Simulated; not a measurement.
`[SiH3]N=C=CS`, relaxed with RKS PBE0-D4/def2-TZVP from a PBE-D4/def2-SVP geometry. The force threshold is 0.005 eV/Å; the program also tests the step.

Total charge 0; spin multiplicity 1.

Start:

```xyz
10

Si    1.053   -1.837    0.498
N    -0.292   -0.706    0.614
C    -0.581    0.448    0.343
C    -0.978    1.688    0.048
S    -1.796    1.957   -1.507
H     2.303   -1.203   -0.054
H     0.601   -2.954   -0.394
H     1.306   -2.353    1.882
H    -0.877    2.497    0.790
H    -0.739    2.463   -2.220
```

Question: How much energy does the relaxation release, and in how many steps? (Estimate.)

Answer: The calculation gave: 0.07 eV, in 9 steps, 1 of them rejected.

Question: Which bonds change most? (An estimate is asked.)

Answer: the program gave: S5–H10 from 1.371 to 1.348 Å; Si1–N2 from 1.762 to 1.740 Å; C4–S5 from 1.777 to 1.756 Å; Si1–H6 from 1.506 to 1.486 Å.

Question: Give the relaxed structure. (Best estimate.)

Answer: the program gave:
```xyz
10

Si    1.018   -1.793    0.484
N    -0.354   -0.733    0.631
C    -0.608    0.408    0.351
C    -0.956    1.642    0.055
S    -1.731    1.944   -1.491
H     2.193   -1.098   -0.104
H     0.600   -2.920   -0.379
H     1.336   -2.274    1.848
H    -0.834    2.430    0.786
H    -0.663    2.394   -2.181
```

Wall times of runs on this molecule (10 atoms): PBE0-D4/def2-SVP single point, 1.1 s; PBE0-D4/def2-TZVP relaxation, 33 s; PBE0-D4/def2-TZVP vibrational analysis, 2.2 min. They ran on 4 threads of Arm Neoverse V1. The hosts were shared, and the program was a development build.
